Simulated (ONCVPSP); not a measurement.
**Pseudopotential generation for dysprosium: ONCV, BLYP, scalar-relativistic.**

dysprosium (Dy), optimised norm-conserving Vanderbilt (ONCV), made with ONCVPSP 4.0.1 (BLYP, scalar-relativistic). Core [Kr] 4d10, reference 4f10 5s2 5p6 (charge +2). Waves: 5s: rc 1.80 bohr, ncon 4, nbas 7, qcut 7.4 1/bohr, 2 projectors, debl 2.7 Ha; 5p: rc 1.45 bohr, ncon 4, nbas 7, qcut 5.6 1/bohr, 2 projectors, debl 4 Ha; d scattering state at 0.24 Ha: rc 1.95 bohr, ncon 4, nbas 8, qcut 4.5 1/bohr, 2 projectors, debl 1.5 Ha; 4f: rc 0.85 bohr, ncon 3, nbas 7, qcut 21.3 1/bohr, 3 projectors, debl 1.2 Ha. Local part: polynomial inside 0.70 bohr (lpopt 5, dvloc0 0 Ha). Core correction: Teter function, fcfact 4, rcfact 1.65.

All-electron outer shells of the reference configuration (BLYP, scalar-relativistic, ld1.x):

```tsv
shell	level (eV)	outermost node (bohr)	outermost maximum (bohr)
5p	-39.24	0.67	1.33
4f	-16.95	–	0.54
```

Problem. Does the generator finish with these settings?

Solution. No. ONCVPSP 4.0.1 stopped with "sratom123: lschfb convergence ERROR n,l,iter= 4 2 20": the all-electron bound-state solver failed for one shell.

Timing: the ONCVPSP run behind this lasted 0.15 s of wall time on one thread (processor not recorded).
